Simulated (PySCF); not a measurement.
Ru(Cp)2 (C10H10Ru), SMILES [Ru+2].c1ccc[cH-]1.c1[cH-]ccc1 (of its parts, which are bonded in the computed structure), neutral, multiplicity 1. Atoms are numbered in the order given.

```xyz
21

Ru     0.0000     0.0000     0.0000
C     -0.9862    -0.7165    -1.8293
C      0.3767    -1.1593    -1.8293
C      1.2190     0.0000    -1.8293
C      0.3767     1.1593    -1.8293
C     -0.9862     0.7165    -1.8293
H     -1.8667    -1.3562    -1.8429
H      0.7130    -2.1944    -1.8429
H      2.3073     0.0000    -1.8429
H      0.7130     2.1944    -1.8429
H     -1.8667     1.3562    -1.8429
C     -0.9862     0.7165     1.8293
C      0.3767     1.1593     1.8293
C      1.2190     0.0000     1.8293
C      0.3767    -1.1593     1.8293
C     -0.9862    -0.7165     1.8293
H     -1.8667     1.3562     1.8429
H      0.7130     2.1944     1.8429
H      2.3073     0.0000     1.8429
H      0.7130    -2.1944     1.8429
H     -1.8667    -1.3562     1.8429
```

Geometry optimised at B3LYP-D3(BJ)/def2-SVP. The spin state was assumed, not searched. The isomer is the one that the SMILES or the coordinates give; other isomers of the formula were not compared. The def2 effective core potentials stand for the cores of Ru; spin–orbit coupling is left out.

Computed with B3LYP-D3(BJ)/def2-SVP (PySCF).

Frequencies are harmonic and unscaled.

Modes within 1.5 cm⁻¹ of each other (mostly degenerate sets) share a row, with their intensities summed.

Computed normal modes with their intensities:
```csv
mode,ν (cm⁻¹),IR (km/mol),moving atoms (share of kinetic energy)
1,35,0.0,"C 77 %, H 23 %"
2–3,143,7.9,"C 61 %, Ru 23 %, H 16 %"
4,313,0.0,"C 89 %, H 11 %"
5,366,2.0,"Ru 56 %, C 38 %"
6–7,373,0.0,"C 85 %, H 15 %"
8–9,439,45.1,"C 62 %, Ru 32 %"
10–11,592,0.0,"C 82 %, H 18 %"
12–13,602,0.0,"C 83 %, H 17 %"
14,816,67.8,"H 89 %, C 11 %"
15–18,819,0.0,"H 82 %, C 18 %"
19,826,0.0,"H 89 %, C 11 %"
20–21,844,0.0,"C 85 %, H 15 %"
22–23,856,1.2,"H 83 %, C 17 %"
24–25,903,0.0,"H 79 %, C 21 %"
26–27,913,0.0,"H 80 %, C 20 %"
28–29,1005,0.0,"H 66 %, C 34 %"
30–31,1014,36.2,"H 67 %, C 33 %"
32–33,1053,0.0,"H 86 %, C 14 %"
34–35,1062,0.0,"H 86 %, C 14 %"
36,1126,0.0,"C 90 %, H 10 %"
37,1129,27.3,"C 90 %, H 10 %"
38–39,1274,0.0,"H 77 %, C 23 %"
40–41,1391,0.0,"C 89 %, H 11 %"
42–43,1414,0.0,"C 90 %, H 10 %"
44–47,1448,6.4,"C 66 %, H 34 %"
48–51,3234,0.0,"H 92 %, C 8 %"
52–55,3247,16.0,"H 91 %, C 9 %"
56–57,3257,1.8,"H 90 %, C 10 %"
```
